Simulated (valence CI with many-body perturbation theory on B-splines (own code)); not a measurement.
**Rf21+: electric-dipole lines**

Calculated by valence CI with perturbative core correlation (CI+MBPT): five valence electrons over a frozen Dirac-Fock core [Xe] 4f14 5d10, a basis of 7 s, 7 p, 7 d, 7 f, 4 g, 2 h functions for each j, with the one-electron correlation potential Σ1, the two-electron term Σ2, the three-electron term Σ3, Breit, model QED; selected CI, second order for the rest, scaled by the run's own slope (own B-spline code, finite nucleus).

No measured levels were compared; by estimate terms of the open shell hold to a few per cent of their energy, and close levels can change places. Among the levels kept, up to 1100 cm⁻¹ of a level comes from second order outside the variational space, and about a tenth of that is noise between levels of different J, which matters for small intervals. The start configuration was taken from a lighter ion of the sequence.

Lines 1 to 50 of 543 in falling wavelength, among levels below 277000 cm⁻¹, chosen from the strongest by gf and those to the six lowest levels. Wavelengths and rates use the calculated energies, so an error of 2000 cm⁻¹ moves a line at 125.1 nm by 2.5 % and its rate by three times that or more. Electric multipoles are in the length gauge, E1 and E2 with the static RPA response of the core. Weak lines are less certain than strong ones. Lines between different terms over intervals too small for the method are left out, as are lines whose strength nearly cancels. Where a level lies close to another of its J and parity, the split of strength between their lines is uncertain. The highest levels of a list are the least certain.

Levels are named by their leading jj configuration (3d3/2^4 stands for four electrons in 3d with j = 3/2), which in mixed levels can hold well under half, so a name can repeat and another be missing. Letters in brackets count levels of one name in rising energy.

```csv
λ vac (nm),Upper,Lower,A (s⁻¹),S (a.u.) with core polarisation,S without
125.1,(5f5/2 5f7/2^3 6s) J=9/2 [a],(5f7/2^3 6s^2) J=7/2,1.09e+05,1.06e-03,1.54e-03
112.5,(5f5/2^4 6s) J=5/2,(5f5/2^2 5f7/2 6s^2) J=3/2 [b],4.39e+05,1.85e-03,2.71e-03
112.3,(5f5/2^2 5f7/2^2 6s) J=17/2 [a],(5f7/2^3 6s^2) J=15/2,5.81e+04,7.31e-04,1.07e-03
111.5,(5f5/2^4 6s) J=9/2,(5f5/2^2 5f7/2 6s^2) J=7/2 [a],1.13e+05,7.76e-04,1.13e-03
110.7,(5f5/2 5f7/2^3 6s) J=7/2 [c],(5f7/2^3 6s^2) J=7/2,3.33e+05,1.78e-03,2.58e-03
109.6,(5f5/2^2 5f7/2^2 6s) J=11/2 [d],(5f5/2 5f7/2^2 6s^2) J=9/2 [c],1.51e+05,1.18e-03,1.72e-03
109.4,(5f5/2^3 5f7/2 6s) J=11/2 [c],(5f5/2 5f7/2^2 6s^2) J=11/2 [b],1.41e+05,1.10e-03,1.61e-03
108.1,(5f5/2^2 5f7/2^2 6s) J=9/2 [a],(5f7/2^3 6s^2) J=9/2,1.55e+05,9.64e-04,1.41e-03
107.9,(5f5/2^2 5f7/2^2 6s) J=13/2 [d],(5f7/2^3 6s^2) J=11/2,1.75e+05,1.52e-03,2.22e-03
104.6,(5f5/2^3 5f7/2 6s) J=11/2 [b],(5f5/2 5f7/2^2 6s^2) J=11/2 [a],1.02e+05,6.90e-04,1.01e-03
104.5,(5f5/2^3 5f7/2 6s) J=9/2 [b],(5f5/2 5f7/2^2 6s^2) J=7/2 [a],1.32e+05,7.44e-04,1.09e-03
102.2,(5f5/2^3 5f7/2 6s) J=9/2 [b],(5f5/2 5f7/2^2 6s^2) J=9/2 [a],2.50e+05,1.31e-03,1.92e-03
102.0,(5f5/2^4 6s) J=9/2,(5f5/2^2 5f7/2 6s^2) J=9/2 [a],7.70e+04,4.04e-04,5.91e-04
100.5,(5f5/2^3 5f7/2 6s) J=17/2,(5f5/2 5f7/2^2 6s^2) J=15/2,1.56e+05,1.41e-03,2.05e-03
98.87,(5f5/2^2 5f7/2^2 6s) J=11/2 [e],(5f7/2^3 6s^2) J=11/2,1.83e+05,1.05e-03,1.54e-03
98.66,(5f5/2^2 5f7/2^2 6s) J=9/2 [c],(5f5/2 5f7/2^2 6s^2) J=7/2 [c],2.18e+05,1.03e-03,1.51e-03
97.85,(5f5/2^2 5f7/2^2 6s) J=15/2 [b],(5f7/2^3 6s^2) J=15/2,8.64e+04,6.39e-04,9.36e-04
97.55,(5f5/2 5f7/2^3 6s) J=7/2 [d],(5f5/2 5f7/2^2 6s^2) J=5/2 [c],3.90e+05,1.43e-03,2.09e-03
97.18,(5f5/2^3 5f7/2 6s) J=13/2 [b],(5f5/2 5f7/2^2 6s^2) J=15/2,1.05e+05,6.64e-04,9.71e-04
97.14,(5f5/2^2 5f7/2^2 6s) J=13/2 [f],(5f7/2^3 6s^2) J=11/2,1.21e+05,7.67e-04,1.12e-03
94.67,(5f5/2^3 6s 6p1/2) J=9/2 [a],(5f5/2^2 6s^2 6p1/2) J=9/2,2.37e+05,9.93e-04,1.41e-03
94.48,(5f5/2^3 5f7/2 6s) J=15/2 [b],(5f5/2 5f7/2^2 6s^2) J=15/2,3.65e+05,2.43e-03,3.56e-03
94.47,(5f5/2^2 5f7/2^2 6s) J=17/2 [b],(5f7/2^3 6s^2) J=15/2,1.84e+05,1.38e-03,2.01e-03
93.52,(5f5/2^3 6s 6p1/2) J=9/2 [b],(5f5/2^2 6s^2 6p1/2) J=9/2,2.95e+05,1.19e-03,1.67e-03
92.70,(5f5/2^2 5f7/2^2 6s) J=7/2 [d],(5f5/2 5f7/2^2 6s^2) J=7/2 [c],4.73e+05,1.49e-03,2.16e-03
92.04,(5f5/2^2 5f7/2^2 6s) J=5/2 [g],(5f5/2 5f7/2^2 6s^2) J=7/2 [d],3.13e+05,7.24e-04,1.05e-03
91.93,(5f5/2^2 5f7/2^2 6s) J=13/2 [g],(5f7/2^3 6s^2) J=11/2,1.62e+05,8.70e-04,1.27e-03
89.89,(5f5/2^3 5f7/2 6s) J=7/2 [b],(5f5/2^2 5f7/2 6s^2) J=5/2 [b],7.28e+05,2.09e-03,3.05e-03
89.31,(5f5/2^3 5f7/2 6s) J=7/2 [e],(5f5/2 5f7/2^2 6s^2) J=7/2 [b],2.42e+05,6.82e-04,9.89e-04
89.29,(5f5/2^3 5f7/2 6s) J=7/2 [d],(5f5/2 5f7/2^2 6s^2) J=9/2 [b],2.75e+05,7.73e-04,1.13e-03
88.78,(5f5/2^3 5f7/2 6s) J=7/2 [e],(5f5/2 5f7/2^2 6s^2) J=9/2 [b],3.92e+05,1.08e-03,1.58e-03
88.74,(5f5/2^3 5f7/2 6s) J=7/2 [a],(5f5/2^2 5f7/2 6s^2) J=7/2 [b],2.08e+05,5.74e-04,8.39e-04
88.18,(5f5/2^2 5f7/2^2 6s) J=15/2 [b],(5f5/2 5f7/2^2 6s^2) J=17/2,1.25e+05,6.77e-04,9.96e-04
87.40,(5f5/2^2 5f7/2^2 6s) J=9/2 [g],(5f5/2 5f7/2^2 6s^2) J=7/2 [c],9.54e+05,3.14e-03,4.60e-03
87.28,(5f5/2^2 5f7/2^2 6s) J=19/2 [a],(5f5/2 5f7/2^2 6s^2) J=17/2,3.94e+05,2.59e-03,3.78e-03
87.27,(5f5/2^2 5f7/2^2 6s) J=7/2 [g],(5f5/2 5f7/2^2 6s^2) J=9/2 [c],9.19e+05,2.41e-03,3.51e-03
87.18,(5f5/2^3 5f7/2 6s) J=9/2 [a],(5f5/2^2 5f7/2 6s^2) J=7/2 [a],6.91e+05,2.26e-03,3.31e-03
86.49,(5f5/2^2 5f7/2^2 6s) J=13/2 [a],(5f5/2 5f7/2^2 6s^2) J=11/2 [a],8.84e+05,3.95e-03,5.78e-03
85.63,(5f5/2^2 5f7/2^2 6s) J=15/2 [b],(5f5/2 5f7/2^2 6s^2) J=13/2 [b],1.32e+05,6.56e-04,9.64e-04
85.43,(5f5/2^2 5f7/2^2 6s) J=17/2 [b],(5f5/2 5f7/2^2 6s^2) J=17/2,2.37e+05,1.31e-03,1.93e-03
84.82,(5f5/2^2 5f7/2^2 6s) J=9/2 [h],(5f5/2 5f7/2^2 6s^2) J=7/2 [c],3.70e+05,1.12e-03,1.63e-03
84.28,(5f5/2^4 6s) J=3/2,(5f5/2^3 6s^2) J=5/2,7.78e+05,9.19e-04,1.33e-03
84.02,(5f5/2^2 5f7/2^2 6s) J=11/2 [c],(5f5/2 5f7/2^2 6s^2) J=9/2 [b],3.10e+05,1.09e-03,1.59e-03
83.74,(5f5/2^3 5f7/2 6s) J=7/2 [b],(5f5/2^2 5f7/2 6s^2) J=7/2 [b],2.74e+05,6.36e-04,9.33e-04
83.57,(5f5/2^2 5f7/2^2 6s) J=15/2 [a],(5f5/2 5f7/2^2 6s^2) J=15/2,1.86e+05,8.57e-04,1.25e-03
83.13,(5f5/2^3 5f7/2 6s) J=7/2 [a],(5f5/2^2 5f7/2 6s^2) J=7/2 [a],7.08e+05,1.61e-03,2.34e-03
83.06,(5f5/2^2 5f7/2^2 6s) J=15/2 [c],(5f5/2 5f7/2^2 6s^2) J=17/2,1.45e+05,6.55e-04,9.60e-04
83.05,(5f5/2^2 5f7/2^2 6s) J=9/2 [b],(5f5/2 5f7/2^2 6s^2) J=9/2 [b],5.13e+05,1.45e-03,2.12e-03
82.52,(5f5/2 5f7/2^3 6s) J=13/2 [b],(5f7/2^3 6s^2) J=11/2,1.96e+05,7.62e-04,1.11e-03
82.05,(5f5/2^2 5f7/2^2 6s) J=5/2 [f],(5f5/2 5f7/2^2 6s^2) J=5/2 [b],6.28e+05,1.03e-03,1.50e-03
```

Timing: the run behind this took 29 min (wall time) on one thread of Intel Xeon at 2.3 GHz. The host was shared, so the time is rough.
